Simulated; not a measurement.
All-electron atom: Po77+ in [He] 2s2 2p3. All-electron calculation, scalar-relativistic Kohn-Sham, LDA (Slater exchange, VWN5 correlation), spin-polarised, spherical densities, finite nucleus; open shells are filled with parallel spins first (spin-orbit coupling, left out, can overturn this in heavy ions); Fermi nuclear charge, rms radius 5.5628 fm. Program: a radial shooting solver on a logarithmic mesh with Libxc functionals.

Unscreened Slater integrals over Kohn-Sham orbitals (cm^-1). They are taken over the spin-up orbitals.

integral        value
F0(2p,2p)     3471600
F2(2p,2p)     1642200
F0(2p,2s)     3254300
G1(2p,2s)     1869300
F0(2p,1s)     4730300
G1(2p,1s)      923560
F0(2s,2s)     3121400
F0(2s,1s)     4445300
G0(2s,1s)      477270
F0(1s,1s)  1.3509e+07

Derived for the open shells (J is the average intra-shell exchange parameter used in DFT+U). 2p: J = F2/5 = 328400 cm^-1.

Cost: the run behind this took 0.06 s of wall time on one thread (processor not recorded).
